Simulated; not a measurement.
Ar II, 17 electrons, occupied as [Ne] 3s2 3p5 (the NIST ground configuration). Method: scalar-relativistic Kohn-Sham, LDA (Slater exchange, Perdew-Wang correlation), spin-polarised, spherical densities, finite nucleus; open shells are filled with parallel spins first; Fermi nuclear charge, rms radius 3.4274 fm; computed with a radial shooting solver on a logarithmic mesh with Libxc functionals.

Unscreened Slater integrals over Kohn-Sham orbitals (cm^-1). They are taken over the spin-up orbitals.

integral,value
"F0(3p,3p)",128500
"F2(3p,3p)",64116
"F0(3p,3s)",135950
"G1(3p,3s)",89636
"F0(3p,2p)",176290
"F2(3p,2p)",30608
"G0(3p,2p)",12154
"G2(3p,2p)",12264
"F0(3s,3s)",144790
"F0(3s,2p)",193350
"G1(3s,2p)",14771
"F0(2p,2p)",533260
"F2(2p,2p)",247820

Derived for the open shells (J is the average intra-shell exchange parameter used in DFT+U). 3p: J = F2/5 = 12820 cm^-1.

The run behind this took 0.14 s of wall time on one thread (processor not recorded).
